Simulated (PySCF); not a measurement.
Isomers of C8H11OP.

All values: PBE0/pcSseg-1 (PySCF) at GFN2-xTB geometries, gas phase, one conformer each.

Question: Rank by HOMO energy, lowest first.
A. `[CH:1]#[C:2][CH2:3][P@@:4]1(=[O:5])[CH2:6][CH:7]=[C:8]([CH3:9])[CH2:10]1` with C2–C3–P4–O5 180°
B. `[CH3:1][C:2]#[C:3][P@:4]1(=[O:5])[C:6]([CH3:7])=[C:8]1[CH2:9][CH3:10]` with C6–C8–C9–C10 -1°
C. `[CH2:1]=[CH:2][p:3]1[c:4]([CH3:5])[cH:6][cH:7][c:8]1[O:9][CH3:10]` with C1–C2–P3–C4 -122°, C7–C8–O9–C10 3°
D. `[CH3:1][O:2][c:3]1[cH:4][cH:5][c:6]([CH3:7])[c:8]([CH3:9])[p:10]1` with C1–O2–C3–C4 180°
E. `[CH3:1][c:2]1[cH:3][cH:4][cH:5][c:6]([P@@H:7]([CH3:8])=[O:9])[cH:10]1` with C5–C6–P7–C8 63°
F. `[CH3:1][C:2]1=[CH:3][P@@:4](=[O:5])([CH:6]2[CH2:7][CH2:8]2)[CH:9]=[CH:10]1` with C3–P4–C6–C7 -98°

Answer: E (-7.37 eV), A (-7.15 eV), F (-6.95 eV), B (-6.79 eV), D (-6.35 eV), C (-5.75 eV).

Question: Rank by the lowest Hirshfeld charge on any atom, lowest value first.
A. `[CH3:1][O:2][c:3]1[cH:4][cH:5][c:6]([CH3:7])[c:8]([CH3:9])[p:10]1` with C1–O2–C3–C4 180°
B. `[CH3:1][O:2][c:3]1[cH:4][p:5][c:6]([CH3:7])[c:8]([CH3:9])[cH:10]1` with C1–O2–C3–C4 0°
C. `[CH:1]#[C:2][CH2:3][P@@:4]1(=[O:5])[CH2:6][CH:7]=[C:8]([CH3:9])[CH2:10]1` with C2–C3–P4–O5 180°
D. `[CH2:1]=[CH:2][CH2:3][p:4]1[cH:5][cH:6][c:7]([O:8][CH3:9])[cH:10]1` with C1–C2–C3–P4 109°, C2–C3–P4–C5 -77°, C6–C7–O8–C9 180°
E. `[CH3:1][C:2]#[C:3][P@:4]1(=[O:5])[C:6]([CH3:7])=[C:8]1[CH2:9][CH3:10]` with C6–C8–C9–C10 -1°
F. `[CH:1]#[C:2][CH2:3][P:4]([CH:5]=[CH2:6])[CH2:7][C:8]([CH3:9])=[O:10]` with C2–C3–P4–C5 68°, C3–P4–C5–C6 176°, C3–P4–C7–C8 71°, P4–C7–C8–C9 76°

Answer: C (-0.410 e), E (-0.395 e), F (-0.238 e), D (-0.161 e), B (-0.146 e), A (-0.121 e).

Question: Rank by dipole moment, lowest first.
A. `[CH3:1][C:2]1=[CH:3][P@@:4](=[O:5])([CH:6]2[CH2:7][CH2:8]2)[CH:9]=[CH:10]1` with C3–P4–C6–C7 -98°
B. `[CH:1]#[C:2][CH2:3][P:4]([CH:5]=[CH2:6])[CH2:7][C:8]([CH3:9])=[O:10]` with C2–C3–P4–C5 68°, C3–P4–C5–C6 176°, C3–P4–C7–C8 71°, P4–C7–C8–C9 76°
C. `[CH3:1][C:2]#[C:3][P:4]1[CH2:5][CH2:6][C:7](=[O:8])[CH2:9][CH2:10]1` with C3–P4–C5–C6 -160°, P4–C5–C6–C7 65°, C5–C6–C7–O8 120°, C6–C7–C9–C10 60°
D. `[CH2:1]=[CH:2][CH2:3][p:4]1[cH:5][cH:6][c:7]([O:8][CH3:9])[cH:10]1` with C1–C2–C3–P4 109°, C2–C3–P4–C5 -77°, C6–C7–O8–C9 180°
E. `[CH3:1][c:2]1[cH:3][cH:4][cH:5][c:6]([P@@H:7]([CH3:8])=[O:9])[cH:10]1` with C5–C6–P7–C8 63°
F. `[CH3:1][O:2][c:3]1[cH:4][p:5][c:6]([CH3:7])[c:8]([CH3:9])[cH:10]1` with C1–O2–C3–C4 0°

Answer: F (1.12 D), D (1.57 D), B (2.68 D), C (2.86 D), E (3.98 D), A (4.51 D).

All values together:

```csv
SMILES,μ (D),HOMO (eV),LUMO (eV),lowest IAO charge (e),highest IAO charge (e),lowest Hirshfeld charge (e),highest Hirshfeld charge (e)
CC#CP1CCC(=O)CC1,2.86,-6.79,-0.50,-0.438 (C),+0.539 (P),-0.238 (O),+0.172 (P)
CC#C[P@]1(=O)C(C)=C1CC,5.08,-6.79,-0.42,-0.883 (O),+1.483 (P),-0.395 (O),+0.372 (P)
COc1ccc(C)c(C)p1,0.79,-6.35,-1.12,-0.423 (C),+0.231 (P),-0.121 (C),+0.056 (H)
Cc1cccc([P@@H](C)=O)c1,3.98,-7.37,-0.87,-0.927 (O),+1.431 (P),-0.404 (O),+0.412 (P)
C#CC[P@]1(=O)C=C(C)CC1,4.58,-7.33,-0.38,-0.915 (O),+1.524 (P),-0.412 (O),+0.429 (P)
COc1cpc(C)c(C)c1,1.12,-6.36,-1.22,-0.459 (C),+0.357 (P),-0.146 (C),+0.073 (C)
C=CCp1ccc(OC)c1,1.57,-6.26,-1.06,-0.495 (C),+0.555 (P),-0.161 (C),+0.154 (P)
C#CCP(C=C)CC(C)=O,2.68,-6.95,-0.98,-0.483 (C),+0.525 (P),-0.238 (O),+0.185 (P)
CC1=C[P@@](=O)(C2CC2)C=C1,4.51,-6.95,-1.83,-0.903 (O),+1.527 (P),-0.391 (O),+0.422 (P)
COc1cpcc(C)c1C,1.94,-6.42,-1.19,-0.456 (C),+0.374 (P),-0.146 (C),+0.075 (C)
C#CC[P@@]1(=O)CC=C(C)C1,3.84,-7.15,0.37,-0.914 (O),+1.524 (P),-0.410 (O),+0.449 (P)
C=Cp1c(C)ccc1OC,1.66,-5.75,-0.71,-0.421 (C),+0.528 (P),-0.124 (C),+0.156 (P)
```

Conformers: `[CH3:1][C:2]#[C:3][P:4]1[CH2:5][CH2:6][C:7](=[O:8])[CH2:9][CH2:10]1` with C3–P4–C5–C6 -160°, P4–C5–C6–C7 65°, C5–C6–C7–O8 120°, C6–C7–C9–C10 60°; `[CH3:1][C:2]#[C:3][P@:4]1(=[O:5])[C:6]([CH3:7])=[C:8]1[CH2:9][CH3:10]` with C6–C8–C9–C10 -1°; `[CH3:1][O:2][c:3]1[cH:4][cH:5][c:6]([CH3:7])[c:8]([CH3:9])[p:10]1` with C1–O2–C3–C4 180°; `[CH3:1][c:2]1[cH:3][cH:4][cH:5][c:6]([P@@H:7]([CH3:8])=[O:9])[cH:10]1` with C5–C6–P7–C8 63°; `[CH:1]#[C:2][CH2:3][P@:4]1(=[O:5])[CH:6]=[C:7]([CH3:8])[CH2:9][CH2:10]1` with C2–C3–P4–O5 -179°, C3–P4–C6–C7 -100°, C6–C7–C9–C10 -15°, C7–C9–C10–P4 20°, C3–P4–C10–C9 92°; `[CH3:1][O:2][c:3]1[cH:4][p:5][c:6]([CH3:7])[c:8]([CH3:9])[cH:10]1` with C1–O2–C3–C4 0°; `[CH2:1]=[CH:2][CH2:3][p:4]1[cH:5][cH:6][c:7]([O:8][CH3:9])[cH:10]1` with C1–C2–C3–P4 109°, C2–C3–P4–C5 -77°, C6–C7–O8–C9 180°; `[CH:1]#[C:2][CH2:3][P:4]([CH:5]=[CH2:6])[CH2:7][C:8]([CH3:9])=[O:10]` with C2–C3–P4–C5 68°, C3–P4–C5–C6 176°, C3–P4–C7–C8 71°, P4–C7–C8–C9 76°; `[CH3:1][C:2]1=[CH:3][P@@:4](=[O:5])([CH:6]2[CH2:7][CH2:8]2)[CH:9]=[CH:10]1` with C3–P4–C6–C7 -98°; `[CH3:1][O:2][c:3]1[cH:4][p:5][cH:6][c:7]([CH3:8])[c:9]1[CH3:10]` with C1–O2–C3–C4 0°; `[CH:1]#[C:2][CH2:3][P@@:4]1(=[O:5])[CH2:6][CH:7]=[C:8]([CH3:9])[CH2:10]1` with C2–C3–P4–O5 180°; `[CH2:1]=[CH:2][p:3]1[c:4]([CH3:5])[cH:6][cH:7][c:8]1[O:9][CH3:10]` with C1–C2–P3–C4 -122°, C7–C8–O9–C10 3°.

Timing: 12 timed runs behind this (PBE0/pcSseg-1 NMR shielding; inputs of 21 atoms) took 47 s to 2.9 min of wall time each (median 76 s), on one thread of various Arm Neoverse and Intel Xeon processors (where recorded). Some hosts were shared, so the times are rough.
